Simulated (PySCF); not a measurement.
Constitutional and geometric isomers with formula C2H10Si2. Gas-phase values, no solvent. One relaxed conformer stands for each flexible species; it need not be the lowest. Strings in code marks are SMILES.

These are PBE-D3(BJ)/def2-TZVP // TPSSh-D3(BJ)/def2-TZVP run with PySCF 2.14.0 values and carry that method's errors. All candidates: neutral, multiplicity 1. Excitations are Tamm–Dancoff values on a coarser integration grid. The basis has no diffuse functions, so Rydberg states are missing or too high.

- T1 excitation (TDA): 6.85 eV
- HOMO–LUMO gap: 7.06 eV
- LUMO: -0.26 eV

**Question.** Which member has these values?
A) `C[SiH2]C[SiH3]` (C–Si–C–Si torsion 59°)
B) `C[SiH](C)[SiH3]`
C) `C[SiH2][SiH2]C` (C–Si–Si–C torsion 180°)
D) `[SiH3]CC[SiH3]` (Si–C–C–Si torsion 180°)

**Answer.** A, `C[SiH2]C[SiH3]` (C–Si–C–Si torsion 59°). The others give `[SiH3]CC[SiH3]` (Si–C–C–Si torsion 180°): 6.23 eV, 6.41 eV, -0.42 eV; `C[SiH2][SiH2]C` (C–Si–Si–C torsion 180°): 5.48 eV, 5.85 eV, -0.74 eV; `C[SiH](C)[SiH3]`: 5.78 eV, 6.22 eV, -0.41 eV…
